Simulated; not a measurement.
**C2H6AlInO: where a starting geometry ends**

The starting geometry of this gas-phase singlet was optimised with GFN2-xTB.

```xyz
11

C     0.2691   -0.7759   -0.7054
C     1.2623   -0.5599    0.4822
Al   -0.6546    0.9127   -1.1899
In    0.0419    0.7517    1.9851
O    -0.1040    2.2341   -1.9987
H     2.1104    0.0392    0.0967
H     1.7025   -1.5380    0.7413
H    -0.5236   -1.4727   -0.3741
H     0.2140    2.9999   -2.4579
H     0.7764   -1.2806   -1.5482
H    -2.0371    1.1932   -0.5072
```

Question: Where would you expect an optimisation with B3LYP-D3(BJ)/def2-SVP to take it?

Answer: A new bond forms, giving a structure given below by its coordinates. Contacts that close: C2–Al3 (2.94 → 2.20 Å).

The energy falls by 0.65 eV over 36 steps:

| step | E − E(last) (eV) |
| --- | --- |
| 1 | 0.646 |
| 5 | 0.266 |
| 9 | 0.154 |
| 13 | 0.117 |
| 17 | 0.115 |
| 20 | 0.110 |
| 24 | 0.064 |
| 28 | 0.002 |
| 32 | 0.000 |
| 36 | 0.000 |

Final geometry (Å):

```csv
atom,x (Å),y (Å),z (Å)
C,0.2711,-0.9195,-1.0483
C,1.0061,-0.2890,0.1722
Al,-0.5387,0.8197,-0.9255
In,-0.0323,1.0004,2.0599
O,-0.1292,2.3040,-1.6951
H,1.9694,0.1691,-0.1118
H,1.2295,-1.0239,0.9729
H,-0.3873,-1.7450,-0.7419
H,0.4474,2.3829,-2.4601
H,0.9255,-1.2503,-1.8676
H,-1.7042,1.0554,0.1691
```

Frequencies at the end are all real (lowest 57 cm⁻¹). Atoms past krypton carry core potentials, without spin–orbit terms. Run with an electronic-structure code, 70 s on 2 threads of Intel(R) Xeon(R) 6975P-C (Granite Rapids), with other jobs on the host.
